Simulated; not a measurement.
# Match the barriers

Saddle point of CH$_{10}$BNSi, singlet (BSiH₅ ([BH2][SiH3]) + CH₅N ([CH3][NH2]) → CH₆BN ([BH2][NH][CH3]) + SiH₄; bonds formed: Si2–H5; dative contacts that become bonds: B1–N6; bonds broken: B1–Si2, H5–N6), PBE0-D4/def2-TZVP structure:

| atom | x (Å) | y (Å) | z (Å) |
| --- | --- | --- | --- |
| B1 | -0.8068 | -0.0721 | 0.5164 |
| Si2 | 0.5817 | -1.7447 | 0.9080 |
| H3 | -1.4611 | -0.6605 | -0.3061 |
| H4 | -1.2613 | 0.0558 | 1.6203 |
| H5 | 0.5552 | 0.0333 | 0.4607 |
| N6 | -0.0457 | 1.1851 | -0.0014 |
| C7 | 0.0276 | 1.4199 | -1.4216 |
| H8 | 1.2271 | -2.3551 | -0.2882 |
| H9 | 1.6226 | -1.6213 | 1.9692 |
| H10 | -0.4864 | -2.6518 | 1.3964 |
| H11 | -0.1204 | 2.0069 | 0.5745 |
| H12 | 0.4158 | 0.5254 | -1.9175 |
| H13 | -0.9549 | 1.6344 | -1.8623 |
| H14 | 0.7066 | 2.2449 | -1.6486 |

Program: an electronic-structure code. Basis: def2-TZVPP, with def2-QZVPP for the basis limit. Cores are frozen in the correlated methods. Extrapolation: Hartree–Fock as exp(−7.88 √X), correlation as X^−2.97. Four methods, as single points on the PBE0-D4 structures, gave these electronic barriers from the start structure: 1.591, 1.701, 2.006, 2.307 eV.

Task: The methods were, in alphabetical order, BHLYP-D4, HF, PBE-D4, r2SCAN-D4. Which gave which? (A judgement: the text doesn't fix the answer.)

Result: By the calculation: PBE-D4 1.591; r2SCAN-D4 1.701; BHLYP-D4 2.006; HF 2.307 eV. For comparison, CCSD(T) at an estimated basis limit (MP2 extrapolated from triple and quadruple zeta, plus CCSD(T) − MP2 in triple zeta) gives 1.901 eV.

The T1 diagnostic stays at or below 0.013.

Labels in which every atom is bracketed show which atoms are joined, not bond orders.

For scale, one of the runs: CCSD(T)/def2-TZVPP, 275 basis functions, launched by `dft run in.yaml --threads 4 --pin off --events-out ev --progress --plain --max-ram 9574MiB`. The run took 2.7 min on 4 CPU threads of an Arm Neoverse V1 (shared host), with 7.4 GiB of host memory at its peak.
